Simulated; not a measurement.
The numbers below are computed, except where a source is named.
All-electron atom: Cf II in [Xe] 4f14 5d10 5f11 6s1 6p6 7s1 (not the ground configuration). Code: a radial shooting solver on a logarithmic mesh with Libxc functionals. Model: scalar-relativistic Kohn-Sham, PBE, spin-polarised, spherical densities, finite nucleus; open shells are filled with parallel spins first (spin-orbit coupling, left out, can overturn this in heavy ions); Fermi nuclear charge, rms radius 5.84 fm (estimated from 0.836 A^(1/3) + 0.57 fm).

Normalised radial functions P(r) = r R(r), r in bohr:

```
   r/bohr * 6p up, o 7s down (the largest magnitude, 0.92, reaches the edge; | marks zero, & curves that meet)
0.0007057                             *o
0.0009641                             *o
 0.001328                             *o
 0.001828                             *o
 0.002518                             *o
  0.00344                             |&
 0.004737                             |&
 0.006524                             |&
 0.008913                             |o*
  0.01227                             o  *
   0.0169                            o|   *
  0.02328                           o |    *
   0.0318                           o |    *
  0.04379                            o|  *
  0.06031                            *o
  0.08239                       *     | o
   0.1135                       *     | o
   0.1563                            o*
   0.2152                         o   |        *
    0.294                           o |      *
   0.4048                       *     |   o
   0.5575               *             |   o
   0.7616                         o * |
    1.049                    o        |                 *
    1.444                          o  |                          *
    1.989                             |        o           *
    2.718                             |         *      o
    3.742                             |  *             o
    5.154                             *         o
    7.041                             *  o
    9.696                             *o
```

6p up: eigenvalue -31.780 eV, 4 radial nodes at r = 0.0546, 0.155, 0.353, 0.789 bohr, <r> = 1.65 bohr, 90 % of the charge inside 2.39 bohr. 7s down (empty): eigenvalue -8.774 eV, 6 radial nodes at r = 0.0137, 0.0570, 0.147, 0.320, 0.671, 1.56 bohr, <r> = 3.56 bohr, 90 % of the charge inside 5.14 bohr.

Run time: the run behind this took 0.46 s of wall time on one thread (processor not recorded).
